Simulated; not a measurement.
`N=[CH][AlH][NH2]`. The species carries charge 0 and has multiplicity 1. The geometry is a stationary point of PBE0-D4/def2-TZVP. It is one conformer, not always the lowest.

```xyz
9

N    -0.411    1.460   -1.744
C    -0.648    0.454   -0.994
Al    0.670    0.160    0.446
N     0.426   -1.222    1.522
H    -1.119    1.574   -2.476
H    -1.535   -0.179   -1.174
H     1.917    1.101    0.667
H     1.035   -1.466    2.286
H    -0.334   -1.881    1.466
```

Problem. What is the dipole moment at B3LYP/def2-TZVPP? (Estimate.)

Solution. Computed: 2.71 D, with components (-1.53, -2.14, 0.67) D in this frame, pointing from negative to positive charge.

Problem. And with PBE, r2SCAN, ωB97M-V? (Best estimate.)

Solution. The calculation gave: PBE 2.70 D, r2SCAN 2.73 D, ωB97M-V 2.72 D.

Problem. Give the Mulliken charges with B3LYP, PBE, ωB97M-V in def2-TZVPP. (Estimate.)

Solution. The program gave:
| atom | B3LYP | PBE | ωB97M-V |
| --- | --- | --- | --- |
| N1 | -0.27 | -0.25 | -0.26 |
| C2 | -0.17 | -0.16 | -0.20 |
| Al3 | 0.52 | 0.43 | 0.52 |
| N4 | -0.42 | -0.40 | -0.38 |
| H5 | 0.13 | 0.14 | 0.11 |
| H6 | 0.07 | 0.06 | 0.09 |
| H7 | -0.13 | -0.11 | -0.10 |
| H8 | 0.13 | 0.14 | 0.11 |
| H9 | 0.13 | 0.14 | 0.10 |

B3LYP here is the variant with VWN-RPA as its local correlation; programs differ in this.

Wall times of runs on this molecule (9 atoms): PBE0-D4/def2-TZVPP single point, 2.1 s; B97M-V/def2-TZVPP single point, 8 s; wB97M-V/def2-TZVPP single point, 9 s; PBE0-D4/def2-TZVP relaxation, 17 s; PBE0-D4/def2-TZVP vibrational analysis, 90 s. They ran on 2 threads of Arm Neoverse V2. The hosts were shared, so the times are rough. The program was a development build.
